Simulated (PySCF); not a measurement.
Consider `CCOCOC=O` (C4H8O3). Coordinates in Å; atoms count from 1 in this order:
```
C    -1.6248    0.9049   -0.1503
C    -1.4183   -0.5775   -0.4351
O    -0.6035   -1.2427    0.5246
C     0.7329   -0.9693    0.4726
O     1.0271    0.2935    1.1058
C     2.2959    0.6493    1.1435
O     3.2194    0.0416    0.6891
H    -2.3452    1.3111   -0.8557
H    -2.0007    1.0380    0.8604
H    -0.6917    1.4534   -0.2459
H    -2.3725   -1.1072   -0.3869
H    -0.9845   -0.7140   -1.4362
H     1.2556   -1.7582    1.0270
H     1.1232   -0.9260   -0.5592
H     2.3783    1.6191    1.6627
```

Energies: M06-2X/def2-TZVP (PySCF, density fitting, integration grid level 3) on GFN2-xTB structures. Thermal corrections: GFN2-xTB frequencies, unscaled, ideal gas at 298.15 K and 1 bar, quasi-RRHO entropy.

Task: Rank these bonds by dissociation enthalpy, weakest first.
A. C1–C2
B. C2–H
C. C4–H

Result: A (370 kJ/mol), B (391 kJ/mol), C (413 kJ/mol).

Not ranked, since the method can't order them against a listed neighbour: O3–C4 (375 kJ/mol), O5–C6 (424 kJ/mol).

Task: For C2–H, what are ΔE (electronic) and ΔG(298 K) of the homolysis?

Result: ΔE = 422 and ΔG = 354 kJ/mol, beside ΔH = 391 kJ/mol. The radicals are `C[CH]OCOC=O` and H•.

Caveats: the order of C1–C2 and O3–C4, of O3–C4 and C2–H, of C4–H and O5–C6 is undecided: the gaps lie inside the method's error (some 20 kJ/mol, one structure a species).

The PySCF run behind this (15 atoms in its input) took 6.2 min of wall time on one thread of Arm Neoverse V2, with a peak memory of 0.55 GiB. The host was shared with other jobs.
